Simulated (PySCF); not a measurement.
A mixed set of molecules.

All values: PBE0/def2-SVPD (PySCF) at GFN2-xTB geometries, gas phase, one conformer each. Core orbitals are frozen in the response; Δα² is half the sum of the squared differences of the principal polarisabilities.

Problem. Rank by HOMO energy, highest first.
A. `N#Cc1nn([SiH3])cp1`
B. `C([Si@@H]1OCC1)(N)=O`
C. `[H]/N=C(\C)C(F)(F)F`
D. `CC1=C(N)C=CC(F)=C1`
E. `C/N=C/C(F)(F)F`
F. `[H]/N=C\[C@@]12C[C@@H]1[C@@H]2CN`

Solution. D (-5.88 eV), F (-6.71 eV), B (-7.13 eV), A (-7.68 eV), E (-8.12 eV), C (-8.30 eV).

Problem. Rank by polarisability anisotropy Δα, highest first.
A. `Cc1cc(F)ccc1N` (4-fluoro-2-methylaniline)
B. `Cc1cnn(C)c1C`
C. `[H]/N=C(\C)C(F)(F)F`
D. `[NH2:1][C:2](=[O:3])[Si@H:4]1[CH2:5][CH2:6][O:7]1` with H–N1–C2–O3 4° and 172°, N1–C2–Si4–C5 -73°, C2–Si4–C5–C6 115°, Si4–C5–C6–O7 -8°, C5–C6–O7–Si4 9°, C2–Si4–O7–C6 -128°
E. `N#Cc1nn([SiH3])cp1`
F. `C/N=C/C(F)(F)F`

Solution. E (8.98 Å³), A (7.88 Å³), B (5.79 Å³), D (3.72 Å³), F (3.29 Å³), C (2.10 Å³).

Problem. Rank by mean static polarisability, highest first.
A. `C1[C@@H]2[C@@H]([C@]12/C=N\[H])CN`
B. `N#CC1=NN([SiH3])C=P1`
C. `NC(=O)[Si@H]1CCO1`
D. `Cc1cc(F)ccc1N`
E. `CC1=NNC(C)=C1C`
F. `C/N=C/C(F)(F)F`

Solution. B (15.23 Å³), D (13.36 Å³), A (12.71 Å³), E (12.39 Å³), C (10.91 Å³), F (7.28 Å³).

All values together:

| SMILES | formula | μ (D) | HOMO (eV) | LUMO (eV) | α (Å³) | Δα (Å³) | electrons | α per electron (Å³) |
| --- | --- | --- | --- | --- | --- | --- | --- | --- |
| C/N=C/C(F)(F)F | C3H4F3N | 3.35 | -8.12 | -1.28 | 7.28 | 3.29 | 56 | 0.130 |
| N#Cc1nn([SiH3])cp1 | C3H4N3PSi | 6.76 | -7.68 | -1.55 | 15.23 | 8.98 | 72 | 0.212 |
| [H]/N=C\[C@@]12C[C@@H]1[C@@H]2CN | C6H10N2 | 2.38 | -6.71 | -0.52 | 12.71 | 5.77 | 60 | 0.212 |
| Cc1n[nH]c(C)c1C | C6H10N2 | 2.48 | -6.44 | 0.59 | 12.39 | 5.86 | 60 | 0.207 |
| Cc1cc(F)ccc1N | C7H8FN | 3.30 | -5.88 | -0.25 | 13.36 | 7.88 | 66 | 0.202 |
| [H]/N=C(\C)C(F)(F)F | C3H4F3N | 3.61 | -8.30 | -1.05 | 6.95 | 2.10 | 56 | 0.124 |
| NC(=O)[Si@H]1CCO1 | C3H7NO2Si | 3.23 | -7.13 | -0.96 | 10.91 | 3.72 | 62 | 0.176 |
| Cc1cnn(C)c1C | C6H10N2 | 2.73 | -6.44 | 0.53 | 12.42 | 5.79 | 60 | 0.207 |

Conformers: `[H]/[N:2]=[CH:3]\[C@@:4]12[CH2:5][C@@H:6]1[C@@H:7]2[CH2:8][NH2:9]` with N2–C3–C4–C5 16°, C6–C7–C8–N9 80°, C7–C8–N9–H -61° and 58°; `[NH2:1][C:2](=[O:3])[Si@H:4]1[CH2:5][CH2:6][O:7]1` with H–N1–C2–O3 4° and 172°, N1–C2–Si4–C5 -73°, C2–Si4–C5–C6 115°, Si4–C5–C6–O7 -8°, C5–C6–O7–Si4 9°, C2–Si4–O7–C6 -128°.

Problem. How closely does the mean polarisability follow the number of electrons in this set?

Solution. The correlation coefficient is 0.84; α per electron runs from 0.124 to 0.212 Å³.

Time and hardware: 8 timed runs behind this (TDDFT PBE0/def2-SVPD; inputs of 11 to 18 atoms) needed 25 s to 2.3 min of wall time each (median 72 s), on one thread of various Arm Neoverse and Intel Xeon processors (where recorded). Some hosts were shared with other jobs, which can slow a run.
